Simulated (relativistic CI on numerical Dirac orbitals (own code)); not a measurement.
Forbidden lines of Fl⁵⁰⁺

These numbers are calculated, not measured: Dirac-Coulomb-Breit CI, separate exchange-only KLI orbitals for each configuration, model QED (radiative potential, 1s self-energy scaled to tabulated hydrogen-like ionisation energies up to Z = 110 and extrapolated), unscaled Slater integrals (own radial code, finite nucleus).

Configuration list (outside the closed core [Kr] 4d10): 4f14 5s2 5p2, 4f14 5s2 5p 5d, 4f14 5s 5p3, 4f14 5s2 5d2, 4f14 5p4, 4f14 5s2 5p 5f, 4f14 5s 5p2 5d, 4f14 5s2 5p 5g, 4f14 5s2 5f2, 4f14 5s 5p2 5f, 4f14 5p2 5d2, 4f12 5s2 5p4, 4f14 5s2 5d 5f, 4f14 5s 5p2 5g, 4f14 5s2 5p 6s, 4f14 5s2 5g2. Levels of other configurations are missing.

```
λ vac (Å)                     Lower                      Upper  Type   A (s⁻¹)  E lower (eV)  E upper (eV)
   18.593  4f14 5s 5p2 5d 3D_1 [10]    4f14 5p2 5d2 3P_2 [158]    E2  2.54e+09        596.94       1263.79
   18.625  4f14 5s 5p2 5d 3D_2 [11]    4f14 5p2 5d2 1G_4 [163]    E2  3.47e+09        600.44       1266.14
   18.628  4f14 5s 5p2 5d 3D_3 [14]    4f14 5p2 5d2 3F_4 [188]    E2  4.81e+09        654.00       1319.60
   18.733  4f14 5s 5p2 5d 3F_2 [15]    4f14 5p2 5d2 3P_2 [190]    E2  6.05e+09        660.85       1322.70
   18.799  4f14 5s 5p2 5d 3D_2 [11]    4f14 5p2 5d2 3F_3 [154]    E2  2.53e+09        600.44       1259.97
   18.821  4f14 5s 5p2 5d 3F_2 [15]    4f14 5p2 5d2 3F_4 [188]    E2  2.83e+09        660.85       1319.60
   20.264  4f14 5s 5p2 5d 3D_2 [11]    4f14 5p2 5d2 3P_0 [139]    E2  5.53e+09        600.44       1212.27
   20.333  4f14 5s 5p2 5d 3D_3 [14]    4f14 5p2 5d2 3P_2 [158]    E2  2.14e+09        654.00       1263.79
   20.433  4f14 5s 5p2 5d 3D_1 [10]    4f14 5p2 5d2 3F_2 [133]    E2  1.72e+09        596.94       1203.73
   20.551  4f14 5s 5p2 5d 3D_2 [11]    4f14 5p2 5d2 3F_2 [133]    E2  3.55e+09        600.44       1203.73
   39.098     4f14 5s2 5p2 3P_1 [2]     4f14 5s2 5p2 1S_0 [13]    M1  2.35e+08        301.93        619.03
   39.548     4f14 5s2 5p2 1D_2 [3]     4f14 5s2 5p2 1S_0 [13]    E2  1.81e+08        305.53        619.03
   40.176     4f14 5s2 5p2 3P_1 [2]     4f14 5s2 5p2 3P_2 [12]    E2  5.00e+07        301.93        610.53
   40.176     4f14 5s2 5p2 3P_1 [2]     4f14 5s2 5p2 3P_2 [12]    M1  1.10e+08        301.93        610.53
   40.580     4f14 5s2 5p2 3P_0 [1]      4f14 5s2 5p2 1D_2 [3]    E2  6.40e+07          0.00        305.53
   40.652     4f14 5s2 5p2 1D_2 [3]     4f14 5s2 5p2 3P_2 [12]    M1  1.09e+08        305.53        610.53
   40.652     4f14 5s2 5p2 1D_2 [3]     4f14 5s2 5p2 3P_2 [12]    E2  1.14e+08        305.53        610.53
   41.065     4f14 5s2 5p2 3P_0 [1]      4f14 5s2 5p2 3P_1 [2]    M1  1.42e+08          0.00        301.93
   41.620  4f14 5s2 5p 5d 3P°_2 [8]  4f14 5s2 5p 5d 3F°_4 [30]    E2  4.59e+07        538.67        836.57
   41.692  4f14 5s2 5p 5d 3F°_3 [9]  4f14 5s2 5p 5d 3F°_4 [30]    E2  2.55e+07        539.18        836.57
   41.692  4f14 5s2 5p 5d 3F°_3 [9]  4f14 5s2 5p 5d 3F°_4 [30]    M1  1.09e+08        539.18        836.57
```

Terms are leading LS components. Brackets give the number of a level in order of energy, since labels repeat. The list gives strong lines, with weight on those to low levels, among the lowest 200 of 577 levels, so that lines to higher ones, which can be the strongest, are missing. Levels whose partners in the same complex of configurations lie outside the list can be far off, and so can their lines. Rates are taken at the computed energies, electric ones in the length gauge.

At this charge energies of transitions that change n are usually good to better than 1 %, and those within a shell (Δn = 0) to a few per cent.

LS names give the leading component of a level, which can be under half, so a name can repeat, a term be missing and a line seem to break the LS rules.

The run behind this took 0.94 s (wall time) on one thread (processor not recorded).
